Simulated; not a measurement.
A set of 12 reactions (redistribution), with CCSD(T)/CBS values in kJ/mol:

| reaction | ΔE |
| --- | --- |
| `CB[SiH2]Cl` + `F[SiH2]C#[C][GeH3]` → `F[SiH2]C#C[SiH2]Cl` + `C[BH][GeH3]` | -29.5 |
| `C[Se][Al]([Cl])[Cl]` + `FB(F)[SiH3]` → `[SiH3][Al]([Cl])[Cl]` + `C[Se]B(F)F` | 26.6 |
| `CB(N)P` + `BN[SiH2]OC` → `BNB(C)N` + `CO[SiH2]P` | -27.0 |
| `CB[SiH2]Cl` + `C[S][Al]([Cl])[Cl]` → `CB[SiH2]SC` + `[Cl][Al]([Cl])[Cl]` | -13.2 |
| `CCB(F)Cl` + `[CH3][GeH2][CH2]S` → `CCB(C)F` + `S[CH2][GeH2][Cl]` | -2.3 |
| `CCB(F)Cl` + `COB[SiH2][SiH3]` → `COBB(F)Cl` + `CC[SiH2][SiH3]` | 25.0 |
| `CB(N)O` + `O[SiH2]C[Si](O)(O)O` → `CB(N)[SiH2]O` + `OC[Si](O)(O)O` | 284.8 |
| `[AlH2][NH][SiH2][SiH3]` + `BCN(B)C` → `BC[SiH2][NH][AlH2]` + `BN(C)[SiH3]` | -131.3 |
| `C[O][In]([CH3])[SH]` + `C[O][Hf]([Cl])([Cl])[Cl]` → `C[O][In]([SH])[O]C` + `[CH3][Hf]([Cl])([Cl])[Cl]` | 163.3 |
| `O[SiH2]/N=C/F` + `CC1(F)[SiH2][Se]1` → `C[SiH2]/N=C/F` + `OC1(F)[SiH2][Se]1` | 131.2 |
| `[CH3][AlH][C]#N` + `B[Se][SiH2]C` → `B[Se][AlH][CH3]` + `C[SiH2]C#N` | -35.7 |
| `CB(N)P` + `Cl[SiH]1CN1` → `CB(N)Cl` + `P[SiH]1CN1` | -4.7 |

Computed with an electronic-structure code on PBE0-D4/def2-TZVP structures; ΔE is electronic, products minus reactants. CCSD(T)/CBS is the MP2 limit (def2-TZVPP, def2-QZVPP) plus CCSD(T) − MP2 in def2-TZVPP, frozen cores. This one scheme is used for every species. Double bonds are as drawn, so ΔE can hold a change between cis and trans. Functionals use def2-TZVPP. def2 core potentials past Kr. For Ge, Hf, In, Se outer-core shells are correlated without core-valence functions, which leaves a few kJ/mol of doubt a bond. Scalar relativity is left out up to krypton. One conformer a species, not always the lowest. Close contacts that the SMILES don't draw, and that count in the energies: H···Al 1.94 Å in `B[Se][AlH][CH3]`.

Give the mean, mean absolute and largest difference (level minus CCSD(T)/CBS, kJ/mol) for: PBE-D4, r2SCAN-D4, PBE0-D4, ωB97M-V, PBE, r2SCAN, PBE0, HF/def2-TZVPP, CCSD/def2-TZVPP, HF/def2-QZVPP, MP2/def2-QZVPP, SCS-MP2/def2-QZVPP, HF/CBS(def2), CCSD/CBS(def2). (Best estimate.)

The calculation gave: 
```json
{"level": "PBE-D4", "mean": "-3.6", "mean absolute": "8.7", "largest": "-24.3"}
{"level": "r2SCAN-D4", "mean": "-1.6", "mean absolute": "4.1", "largest": "-14.2"}
{"level": "PBE0-D4", "mean": "-1.7", "mean absolute": "6.5", "largest": "-16.6"}
{"level": "ωB97M-V", "mean": "-0.3", "mean absolute": "2.6", "largest": "-9.1"}
{"level": "PBE", "mean": "-3.6", "mean absolute": "9.6", "largest": "-25.2"}
{"level": "r2SCAN", "mean": "-1.6", "mean absolute": "4.2", "largest": "-14.4"}
{"level": "PBE0", "mean": "-1.7", "mean absolute": "7.2", "largest": "-17.4"}
{"level": "HF/def2-TZVPP", "mean": "3.3", "mean absolute": "6.9", "largest": "26.0"}
{"level": "CCSD/def2-TZVPP", "mean": "1.5", "mean absolute": "2.3", "largest": "8.9"}
{"level": "HF/def2-QZVPP", "mean": "3.2", "mean absolute": "7.3", "largest": "25.8"}
{"level": "MP2/def2-QZVPP", "mean": "1.6", "mean absolute": "4.3", "largest": "12.7"}
{"level": "SCS-MP2/def2-QZVPP", "mean": "1.4", "mean absolute": "3.4", "largest": "-9.4"}
{"level": "HF/CBS(def2)", "mean": "3.2", "mean absolute": "7.3", "largest": "25.8"}
{"level": "CCSD/CBS(def2)", "mean": "0.6", "mean absolute": "1.2", "largest": "4.2"}
```

The largest T1 diagnostic in the set is 0.016, for `C[O][In]([SH])[O]C` (customary mark 0.02).

CCSD(T)/CBS is a level of theory with its own doubt, and the functionals carry their triple-zeta basis error, so these figures describe this set and don't rank the functionals.

Wall times of runs on species here (4 to 15 atoms): PBE-D4/def2-TZVPP single point (45 runs), 0.5 to 11 s each on 2 to 4 threads, plus one NVIDIA H100 GPU for 3 of the runs; r2SCAN-D4/def2-TZVPP single point (45 runs), 0.85 to 19 s each on 2 to 4 threads, plus one NVIDIA H100 GPU for 3 of the runs; wB97M-V/def2-TZVPP single point (45 runs), 1.8 to 46 s each on 2 to 4 threads, plus one NVIDIA H100 GPU for 3 of the runs; CCSD(T)/def2-QZVPP single point (4 runs), 7 to 39 s each on 2 to 4 threads, plus one NVIDIA H100 GPU for 3 of the runs; PBE0-D4/def2-TZVP relaxation (45 runs), 2.1 s to 1.9 min each on 2 to 4 threads, plus one NVIDIA H100 GPU for 4 of the runs; PBE0-D4/def2-TZVP vibrational analysis (31 runs), 11 s to 9 min each on 2 to 4 threads, plus one NVIDIA H100 GPU for 2 of the runs. They ran on various AMD EPYC, Arm Neoverse and Intel Xeon processors (where recorded). Some hosts and some GPUs were shared, so the times are rough. The program was a development build.
